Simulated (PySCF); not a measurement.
Order these species by their calculated properties.

Species are written as SMILES; each is one conformer at its optimised geometry, gas phase (atoms past krypton carry core potentials, spin–orbit coupling is left out). Electronic properties by PySCF.

Dipoles, sizes and rotational constants follow the conformer. The torsions of the flexible species, by atom-mapped SMILES:
- `[CH3:1][S+:2]([CH3:3])[GaH2-:4][CH2:5][Cl:6]`: C1–S2–Ga4–C5 -1°, S2–Ga4–C5–Cl6 179°
- `[CH3:1][CH2:2][CH2:3][SiH2:4][S:5][CH3:6]`: C1–C2–C3–Si4 180°, C2–C3–Si4–S5 180°, C3–Si4–S5–C6 179°
- `[PH2:1][BH:2][O:3][GeH3:4]`: P1–B2–O3–Ge4 -3°, H–P1–B2–O3 141°, H–P1–B2–O3 44°

(1) Rank by HOMO–LUMO gap, lowest first (PBE0/def2-SVPD at PBE0-D3(BJ)/def2-SVP geometries).
A. `[O]=[W]([Cl])([Cl])([Cl])[Cl]`
B. `C[S+](C)[GaH2-][CH2]Cl`
C. `[OH2]->[Ga]([F])([F])[F]`
D. `CCC[SiH2]SC`
E. `C[Si](C)(N=C=S)N=C=S`
F. `CCB(CC)[SiH3]`

(2) Rank by static isotropic polarisability, highest first (PBE0/def2-SVPD at PBE0-D3(BJ)/def2-SVP geometries).
A. `C(C[SiH2]SC)C`
B. `C[Si](C)(N=C=S)N=C=S`
C. `[OH2]->[Ga]([F])([F])[F]`
D. `[GeH3][O]BP`
E. `CCB([SiH3])CC`
F. `[O]=[W]([Cl])([Cl])([Cl])[Cl]`

(3) By how much do the two ends of that ranking differ?

(4) Rank by dipole moment, lowest first (PBE0/def2-SVPD at PBE0-D3(BJ)/def2-SVP geometries).
A. `PB[O][GeH3]`
B. `C[Si](C)(N=C=S)N=C=S`
C. `C[S+](C)[GaH2-][CH2]Cl`
D. `CCC[SiH2]SC`
E. `[O]=[W]([Cl])([Cl])([Cl])[Cl]`

(5) Rank by electronic spatial extent ⟨r²⟩ about the centre of nuclear charge, lowest first (PBE0/def2-SVPD at PBE0-D3(BJ)/def2-SVP geometries).
A. `C[S+](C)[GaH2-][CH2]Cl`
B. `C[Si](C)(N=C=S)N=C=S`
C. `PB[O][GeH3]`
D. `CCC[SiH2]SC`

(6) Give the two extremes of that set in Å².

(7) Rank by lowest triplet excitation (Tamm–Dancoff), highest first (TDA PBE0/def2-SVPD at PBE0-D3(BJ)/def2-SVP geometries).
A. `CCC[SiH2]SC`
B. `[OH2]->[Ga]([F])([F])[F]`
C. `C[Si](C)(N=C=S)N=C=S`
D. `CCB([SiH3])CC`
E. `[O]=[W]([Cl])([Cl])([Cl])[Cl]`

(8) By how much do the two ends of that ranking differ?

(9) Rank by lowest singlet excitation, lowest first (TDDFT PBE0/def2-SVPD at PBE0-D3(BJ)/def2-SVP geometries).
A. `CCC[SiH2]SC`
B. `[OH2]->[Ga]([F])([F])[F]`
C. `C[Si](C)(N=C=S)N=C=S`
D. `[O]=[W]([Cl])([Cl])([Cl])[Cl]`

Results:

(1) A (3.80 eV), F (6.06 eV), E (6.50 eV), B (6.67 eV), D (6.86 eV), C (9.53 eV).

(2) B (138.8 au), F (106.2 au), A (101.3 au), E (95.1 au), D (76.0 au), C (31.6 au).

(3) By 107.2 au, between `C[Si](C)(N=C=S)N=C=S` and `[OH2]->[Ga]([F])([F])[F]`.

(4) E (0.52 D), D (1.01 D), A (2.09 D), B (3.69 D), C (6.39 D).

(5) C (825 bohr²), D (1610 bohr²), A (1768 bohr²), B (2843 bohr²).

(6) `PB[O][GeH3]`: 231 Å²; `C[Si](C)(N=C=S)N=C=S`: 796 Å².

(7) B (7.74 eV), A (5.07 eV), C (4.37 eV), D (3.67 eV), E (2.13 eV).

(8) By 5.61 eV, between `[OH2]->[Ga]([F])([F])[F]` and `[O]=[W]([Cl])([Cl])([Cl])[Cl]`.

(9) D (2.84 eV), C (5.00 eV), A (5.43 eV), B (8.05 eV).

Cost: 7 timed runs behind this (TDDFT PBE0/def2-SVPD; inputs of 6 to 19 atoms) took 17 s to 3.8 min of wall time each (median 1.7 min), on one thread of various AMD EPYC, Arm Neoverse and Intel Xeon processors (where recorded). Some hosts were shared with other jobs.
